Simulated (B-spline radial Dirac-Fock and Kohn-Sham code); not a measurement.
The computed values come from an atomic code on a B-spline grid: Dirac-Fock energy differences between relaxed states, corrected for Breit and QED terms. Free atoms and ions in their tabulated ground configurations, energies from the vacuum level.

Task: Order these levels by binding energy, lowest first.
A. Pu⁷⁺ 5d3/2
B. Th⁺ 4f7/2
C. Ho⁺ 4p1/2
D. Zr⁴⁺ 3p1/2
E. Sb⁷⁺ 4s
F. Fe⁴⁺ 3s

Result: F (172.0 eV), A (216.7 eV), E (274.3 eV), B (352.6 eV), C (363.3 eV), D (403.0 eV).
